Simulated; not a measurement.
Computed with an electronic-structure code on PBE0-D4/def2-TZVP structures; ΔE is electronic, products minus reactants. CCSD(T)/CBS is the MP2 limit (def2-TZVPP, def2-QZVPP) plus CCSD(T) − MP2 in def2-TZVPP, frozen cores. This one scheme is used for every species. Functionals use def2-TZVPP. B3LYP here is the variant with VWN-RPA as its local correlation; programs differ in this. For Se outer-core shells are correlated without core-valence functions, which leaves a few kJ/mol of doubt a bond. Scalar relativity is left out up to krypton. One conformer a species, not always the lowest.

`BN[SiH2]C` + `O=C[SeH]` → `B[Se]C=O` + `C[SiH2]N`  (ligand exchange at a B–N bond)

```tsv
level	ΔE (kcal/mol)
B3LYP-D4	13.6
r2SCAN0	12.1
```

Q: What does CCSD(T)/CBS give? (An estimate is asked.)

A: Computed: +11.3 kcal/mol. The listed levels differ from it by 2.3, 0.8 kcal/mol.

Largest T1 diagnostic among the species: 0.016.

In def2-TZVPP, CCSD(T) changes the Hartree–Fock value by −2.0 kcal/mol (the triples alone add −0.4 kcal/mol) and MP2 changes it by −2.6 kcal/mol. At CCSD(T), def2-SVP lies +5.2 kcal/mol from the extrapolated value and def2-TZVPP +0.7 kcal/mol.

CCSD(T)/CBS has its own doubt, a few kJ/mol and more with outer-core shells, so smaller differences from it don't rank the levels.

Wall times of runs on species here (5 to 12 atoms): PBE0-D4/def2-TZVPP single point (4 runs), 2.5 to 5 s each; PBE0-D4/def2-TZVP vibrational analysis (4 runs), 69 s to 3.8 min each. They ran on 2 threads of Arm Neoverse N1 or Arm Neoverse V1 (where recorded). Some hosts were shared with other jobs. The program was a development build.
